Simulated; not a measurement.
Program: an electronic-structure code. Geometries: PBE0-D4/def2-TZVP. ΔE: electronic, gas phase. CBS: MP2 limit from def2 TZ/QZ plus the TZ coupled-cluster correction, frozen cores. For Se outer-core shells are correlated without core-valence functions, which leaves a few kJ/mol of doubt a bond. Scalar relativity is left out up to krypton. Each species was taken in one conformer, which may not be the lowest.

`C=C([SeH])CN` + `CC[SiH3]` → `CC[SiH2][SeH]` + `C=CCN`  (formal exchange of groups at the Se–C bond)

`C=C([SeH])CN`:

Z-matrix (Å, degrees):
```
C
N 1 1.452
C 1 1.502 2 112.0
H 1 1.095 2 107.5 3 119.0
H 1 1.100 2 114.0 3 -122.2
H 2 1.012 1 111.0 3 69.7
H 2 1.011 1 111.1 3 -170.0
Se 3 1.906 1 116.2 2 52.6
C 3 1.328 1 122.6 2 -130.8
H 8 1.472 3 91.8 1 -24.8
H 9 1.083 3 122.5 1 -178.9
H 9 1.085 3 120.1 1 0.3
```

`CC[SiH3]`:

```xyz
11

C     0.373   -0.605   -1.230
C    -0.363   -0.605    0.107
Si   -0.114    0.971    1.094
H     0.208   -1.535   -1.780
H     1.451   -0.492   -1.092
H     0.039    0.218   -1.869
H    -0.036   -1.449    0.724
H    -1.438   -0.743   -0.048
H    -0.600    2.149    0.323
H     1.332    1.177    1.386
H    -0.852    0.915    2.386
```

`CC[SiH2][SeH]`:

Z-matrix (Å, degrees):
```
C
C 1 1.524
H 1 1.093 2 111.3
H 1 1.093 2 111.4 3 -120.1
H 1 1.092 2 111.1 3 119.6
Si 2 1.872 1 114.2 3 -60.3
H 2 1.097 1 110.8 3 60.5
H 2 1.096 1 110.7 3 177.8
Se 6 2.286 2 112.7 1 -59.0
H 6 1.487 2 111.0 1 56.4
H 6 1.487 2 110.3 1 177.8
H 9 1.470 6 93.1 2 -66.0
```

`C=CCN`:

Cartesian coordinates in Å:
```
C 0.363 1.826 -0.011
C -0.126 0.668 -0.428
C -0.304 -0.544 0.425
N 0.391 -1.691 -0.152
H 0.449 2.679 -0.673
H 0.695 1.962 1.014
H -0.445 0.568 -1.465
H -1.385 -0.716 0.560
H 0.113 -0.350 1.417
H 0.211 -2.522 0.398
H 0.039 -1.879 -1.084
```

```
        species  MP2/def2-TZVPP energy (Eh)
 `C=C([SeH])CN`                 -2572.99544
     `CC[SiH3]`                  -369.85760
`CC[SiH2][SeH]`                 -2770.00477
        `C=CCN`                  -172.87964
```

**Question.** Work out ΔE.

**Answer.** ΔE = (-2770.00477) + (-172.87964) − (-2572.99544) − (-369.85760) = -0.03137 Eh = -82.4 kJ/mol. CCSD(T)/CBS gives -91.7 kJ/mol.

Largest T1 diagnostic among the species: 0.010.

The D4 term adds +3.9 kJ/mol with B3LYP and +1.8 kJ/mol with PBE0; it sums over pairs of atoms, weighted by their polarisabilities, and B3LYP, whose exchange is more repulsive, gets the larger term. In def2-TZVPP, CCSD(T) changes the Hartree–Fock value by +20.8 kJ/mol (the triples alone add +4.1 kJ/mol) and MP2 changes it by +23.5 kJ/mol.

B3LYP here is the variant with VWN-RPA as its local correlation; programs differ in this.

Wall times of runs on species here (11 to 12 atoms): PBE0-D4/def2-TZVPP single point (4 runs), 1.9 to 4.7 s each on 2 to 4 threads; PBE0-D4/def2-TZVP relaxation (4 runs), 14 to 57 s each on 2 to 4 threads; PBE0-D4/def2-TZVP vibrational analysis (2 runs), 86 s to 1.7 min each on 2 threads; CCSD(T)/def2-TZVPP single point (4 runs), 61 s to 7.2 min each on 2 to 4 threads. They ran on Arm Neoverse V1 or Arm Neoverse V2 (where recorded). Some hosts were shared with other jobs. The program was a development build.
